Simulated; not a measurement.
# One molecule, several partners

NH₄⁺ beside different partners, each pair relaxed from a docking trial to one local arrangement, named by its closest contact against the van der Waals radii; a more strongly bound one may exist. Pairs that react, share a proton or have a doubtful reference are left out. Counterpoise interaction energies from the frozen fragments; negative means bound. Gas-phase electronic energies, without zero-point energy, by CCSD(T) at an estimated basis limit (MP2 extrapolated from triple and quadruple zeta, plus CCSD(T) − MP2 in triple zeta); the program, def2-TZVPPD and QZVPPD, frozen cores, core potentials past krypton, on PBE0-D4/def2-TZVP structures. Extrapolation: Hartree–Fock as exp(−7.88 √X), correlation as X^−2.97.

```json
{"partner": "H₂Te", "closest contact, atom of NH₄⁺ first (Å)": "H···Te 2.50", "interaction energy (kcal/mol)": "?"}
{"partner": "SbH₃", "closest contact, atom of NH₄⁺ first (Å)": "H···H 1.74", "interaction energy (kcal/mol)": "-10.40"}
{"partner": "SO₂", "closest contact, atom of NH₄⁺ first (Å)": "H···O 1.70", "interaction energy (kcal/mol)": "-15.00"}
{"partner": "CH₂O₂ (SMILES OC=O)", "closest contact, atom of NH₄⁺ first (Å)": "H···O 1.56", "interaction energy (kcal/mol)": "-23.85"}
{"partner": "OCS", "closest contact, atom of NH₄⁺ first (Å)": "H···O 1.73", "interaction energy (kcal/mol)": "-12.43"}
{"partner": "N₂", "closest contact, atom of NH₄⁺ first (Å)": "H···N 1.97", "interaction energy (kcal/mol)": "-5.86"}
```

What is the interaction energy with H₂Te? (An estimate is asked for; the value comes from the calculation.)

By the calculation: -13.75 kcal/mol. It counts from the two fragments frozen as in the pair.

Which of these pairs would not bind at these structures without electron correlation? (Judge from chemistry; the calculation decides.)

By the calculation: None: Hartree–Fock already binds all of them.

The T1 diagnostic stays at or below 0.022. The restricted Hartree–Fock reference is unstable towards an unrestricted one at one or more of these structures. The filled d shells of Sb, Te are correlated in sets not built for that, so values that involve them are less sure.

For scale, one of the runs: CCSD(T)/def2-TZVPPD, 256 basis functions, launched by `dft run in.yaml --threads 4 --pin off --events-out ev --progress --plain --max-ram 9574MiB`. The run took 94 s on 4 CPU threads of an AMD EPYC 7R43 (shared host), with 6.1 GiB of host memory at its peak.
